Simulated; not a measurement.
Reactions of AlH8NOSi2 (`N[Si](O)([AlH2])[SiH3]`).

Calculated with an electronic-structure code (gas phase, PBE0-D4/def2-TZVP geometries, no zero-point term in ΔE). CCSD(T)/CBS is the MP2 limit (def2-TZVPP, def2-QZVPP) plus CCSD(T) − MP2 in def2-TZVPP, frozen cores. This one scheme is used for every species. Functionals use def2-TZVPP. B3LYP here is the variant with VWN-RPA as its local correlation; programs differ in this. Each species was taken in one conformer, which may not be the lowest.

| reaction | PBE-D4 (kJ/mol) | ωB97M-V (kJ/mol) | ωB97X-V (kJ/mol) | B3LYP-D4 (kJ/mol) |
| --- | --- | --- | --- | --- |
| `N[Si](O)([AlH2])[SiH3]` + `C=C` → `C=C[Si](N)(O)[SiH3]` + `[AlH3]` | -4 | -25 | -20 | -18 |
| `N[Si](O)([AlH2])[SiH3]` → `[NH2][AlH][O][SiH2][SiH3]` | -184 | -212 | -207 | -212 |
| `N[Si](O)([AlH2])[SiH3]` + SiH₄ → `N[Si](O)([SiH3])[SiH3]` + `[AlH3]` | 0 | -3 | -3 | -2 |
| `N[Si](O)([AlH2])[SiH3]` → `O[SiH2]N[SiH2][AlH2]` | -42 | -68 | -63 | -61 |
| `N[Si](O)([AlH2])[SiH3]` → `[AlH2][SiH3]` + `N[Si]O` | 115 | 96 | 117 | 104 |
| `N[Si](O)([AlH2])[SiH3]` + NH₃ → `N[Si](N)([AlH2])[SiH3]` + H₂O | 45 | 50 | 51 | 49 |

Q: Give the CCSD(T)/CBS values in the same order. (Estimate.)

A: The calculation gave: -19, -212, -1, -67, 109, 45 kJ/mol.

Largest T1 diagnostic: 0.014, for `N[Si]O`.

Wall times of runs on species here (3 to 15 atoms): B97M-V/def2-TZVPP single point (7 runs), 0.55 to 4.4 s each on 2 threads; MP2/def2-QZVPP single point (6 runs), 3.8 to 44 s each on 2 to 4 threads, plus one NVIDIA H100 GPU for 2 of the runs. They ran on various AMD EPYC, Arm Neoverse and Intel Xeon processors (where recorded). Some hosts and some GPUs were shared, so the times are rough. The program was a development build.
